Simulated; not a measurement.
One group Y is varied and pulled off as a radical: Y-SnCl3. All species are isolated molecules in the gas phase. Each species was relaxed from one start; no search for lower structures was made at this level. In the def2 sets, heavy atoms carry core potentials. Strings in code marks are SMILES.

The LUMO from two functionals at the same geometries (PBE0-D3(BJ)/def2-SVP), both: PBE-D3(BJ)/def2-TZVP and CAM-B3LYP-D3(BJ)/def2-TZVP.

```tsv
species	CAM-B3LYP-D3(BJ)/def2-TZVP (eV)
Y = isopropyl (`[Cl][Sn]([Cl])([Cl])[CH](C)C`)	-1.19
Y = n-butyl	-1.16
Y = vinyl (`[Cl][Sn]([Cl])([CH]=C)[Cl]`)	-1.26
Y = allyl	-1.42
Y = phenyl (`[Cl][Sn]([Cl])([Cl])[c]1ccccc1`)	-1.20
Y = 2,2,2-trifluoroethyl (`FC(F)(F)[CH2][Sn]([Cl])([Cl])[Cl]`)	-1.63
```

**Question.** What does PBE-D3(BJ)/def2-TZVP give for each?

**Answer.** 
- Y = isopropyl (`[Cl][Sn]([Cl])([Cl])[CH](C)C`): -3.06
- Y = n-butyl: -3.04
- Y = vinyl (`[Cl][Sn]([Cl])([CH]=C)[Cl]`): -3.17
- Y = allyl: -3.28
- Y = phenyl (`[Cl][Sn]([Cl])([Cl])[c]1ccccc1`): -3.10
- Y = 2,2,2-trifluoroethyl (`FC(F)(F)[CH2][Sn]([Cl])([Cl])[Cl]`): -3.51
Over these rows, drawn at random from the members with no instability flagged (it was tested for open shells, ions and some series alone), PBE minus CAM-B3LYP-D3(BJ): mean -1.89 eV, from -1.91 eV to -1.86 eV.
